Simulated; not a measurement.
The numbers below are computed, except where a source is named.
No V, configuration [Rn] 5f12 (the NIST ground configuration). Level of theory: scalar-relativistic Kohn-Sham, PW91, spin-polarised, spherical densities, point nucleus; open shells are filled with parallel spins first (spin-orbit coupling, left out, can overturn this in heavy ions) (a radial shooting solver on a logarithmic mesh with Libxc functionals).

X-ray form factor f0, the Fourier transform of the density (f0(0) = 98):

sin(theta)/lambda (1/angstrom)  f0 (electrons)
0.05                                    97.205
0.1                                     94.930
0.15                                    91.466
0.2                                     87.208
0.25                                    82.560
0.3                                     77.858
0.4                                     69.132
0.5                                     61.823
0.6                                     55.852
0.8                                     46.733
1                                       40.050
1.25                                    33.757
1.5                                     28.745
2                                       21.002

The calculation behind this took 0.51 s of wall time on one thread (processor not recorded).
